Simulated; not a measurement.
Ideal-gas functions of CH$_{3}$BN$_{2}$S (`NB1N=CS1`) at 500 K and 1 bar, from a frequency run at PBE0-D4/def2-TZVP.

Molar mass 85.93 g/mol, point group Cs (symmetry number 1), electronic degeneracy 1, moments of inertia 68.66, 120.568, 189.228 u Å². Harmonic wavenumbers (cm⁻¹, unscaled): 157, 284, 498, 521, 551, 588, 633, 733, 870, 929, 1061, 1287, 1457, 1598, 1635, 3108, 3620, 3725.

Use S(trans) = R[1.5 ln M + 2.5 ln T − 1.1517]; rotational temperatures θ = 24.2544 K / I; S(rot) = R[ln(√π/σ · √(T³/θAθBθC)) + 1.5]; for each mode x = 1.438777 ν̃/T, S = R[x/(eˣ − 1) − ln(1 − e⁻ˣ)] and H = RT x/(eˣ − 1); 1 cm⁻¹ = 0.0119627 kJ/mol; R = 8.31446 J/(mol·K).

Q: By hand: the entropy, in J/(mol·K).

A: Translation 175.1. Rotation: θ = 0.3533, 0.2012, 0.1282 K, giving 114.3. Vibration, mode by mode: 14.99, 10.22, 6.00, 5.68, 5.30, 4.87, 4.39, 3.50, 2.56, 2.24, 1.66, 0.99, 0.66, 0.47, 0.43, 0.01, 0.00, 0.00, in all 64.0. Electronic 0.0. Sum 353.4 J/(mol·K).

Q: By hand: H − E and G − E in kJ/mol, counted from the electronic energy.

A: Zero-point energy ½ × 23255 × 0.0119627 = 139.1; thermal vibration 19.0; translation, rotation and pV give 4 RT = 16.6. H − E = 174.7 kJ/mol, and G − E = 174.7 − 500 × 353.4/1000 = -2.0 kJ/mol.

Vibration gives 18 % of the entropy. The sum counts one conformer and one mirror image; others add a mixing term.

Wall-clock times of runs on this molecule (8 atoms): PBE0-D4/def2-TZVP relaxation, 36 s; PBE0-D4/def2-TZVP vibrational analysis, 2.5 min. They ran on 2 threads of Arm Neoverse V1. The hosts were shared, and the program was a development build.
